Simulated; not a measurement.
Reactions of CH₄GeO₂S (`[OH][Ge]1([SH])[CH2][O]1`).

Calculated with an electronic-structure code (gas phase, PBE0-D4/def2-TZVP geometries, no zero-point term in ΔE). CCSD(T)/CBS adds triple-zeta CCSD(T) − MP2 to the extrapolated MP2 energy (def2 sets, frozen cores). This one scheme is used for every species, atoms too. For atomizations the MP2-based limit and the directly extrapolated one differ by several kJ/mol either way, and by 10 to 25 for some Ge, Se and Sn compounds, so smaller differences from it don't rank the levels. DFT in def2-TZVPP. B3LYP here is the variant with VWN-RPA as its local correlation; programs differ in this. Open shells (•) are unrestricted, without spin–orbit coupling. Spin–orbit coupling would lower the free atoms: a little for C, O, S; clearly for Ge. For Ge outer-core shells are correlated without core-valence functions, so the limit isn't a true one: a few kJ/mol of doubt a bond, and 10 to 20 or more in all where bonds break to atoms. Scalar relativity is left out up to krypton. One conformer a species, not always the lowest.

| reaction | ωB97M-V (kcal/mol) | PBE0-D4 (kcal/mol) | r2SCAN-D4 (kcal/mol) | B3LYP-D4 (kcal/mol) | CCSD(T)/CBS(def2) (kcal/mol) |
| --- | --- | --- | --- | --- | --- |
| `[OH][Ge]1([SH])[CH2][O]1` + `CC(F)CO` → `[F][Ge]1([SH])[CH2][O]1` + `CC(O)CO` | -4.8 | -4.6 | -4.2 | -4.5 | -4.8 |
| `[OH][Ge]1([SH])[CH2][O]1` + H₂ → `[OH][GeH]1[CH2][O]1` + H₂S | 6.0 | 6.9 | 7.9 | 6.6 | 6.5 |
| `[OH][Ge]1([SH])[CH2][O]1` + `N=C(N)F` → `[NH2][Ge]1([OH])[CH2][O]1` + `N=C(F)S` | 17.0 | 18.7 | 18.0 | 17.6 | 15.4 |
| `[OH][Ge]1([SH])[CH2][O]1` + `COBS` → `[OH][GeH]1[CH2][O]1` + `COB(S)S` | -3.4 | -3.5 | -3.6 | -2.8 | -3.3 |
| `[OH][Ge]1([SH])[CH2][O]1` + NH₃ → `[NH2][Ge]1([OH])[CH2][O]1` + H₂S | 6.8 | 8.5 | 8.4 | 7.8 | 6.9 |
| `[OH][Ge]1([SH])[CH2][O]1` + H–F → `[OH][Ge]1([F])[CH2][O]1` + H₂S | -1.8 | 1.1 | -1.1 | -1.1 | 0.4 |
| `[OH][Ge]1([SH])[CH2][O]1` → `OC(=S)[O][GeH3]` | -2.6 | -1.6 | -2.1 | -4.0 | 2.2 |
| `[OH][Ge]1([SH])[CH2][O]1` + H–F → `[F][Ge]1([SH])[CH2][O]1` + H₂O | -6.9 | -6.0 | -6.8 | -6.9 | -5.6 |
| `[OH][Ge]1([SH])[CH2][O]1` → `[OH][GeH]1[O]C[S]1` | -25.6 | -25.1 | -23.3 | -24.0 | -24.3 |
| `[OH][Ge]1([SH])[CH2][O]1` → C• + Ge• + 4 H• + 2 O• + S• | 747.0 | 744.5 | 752.5 | 739.2 | 751.2 |

Largest T1 diagnostic: 0.015, for `OC(=S)[O][GeH3]`.

Wall times of runs on species here (2 to 13 atoms): PBE0-D4/def2-TZVPP single point (18 runs), 0.05 to 4.6 s each; B3LYP-D4/def2-TZVPP single point (18 runs), 0.1 to 7 s each; B97M-V/def2-TZVPP single point (15 runs), 0.15 to 14 s each; wB97M-V/def2-TZVPP single point (18 runs), 0.15 to 14 s each; PBE0-D4/def2-TZVP vibrational analysis (15 runs), 0.15 s to 3.7 min each; CCSD(T)/def2-TZVPP single point (18 runs), 0.1 s to 3.8 min each. They ran on 2 to 4 threads of various AMD EPYC, Arm Neoverse and Intel Xeon processors (where recorded). Some hosts were shared with other jobs. The program was a development build.
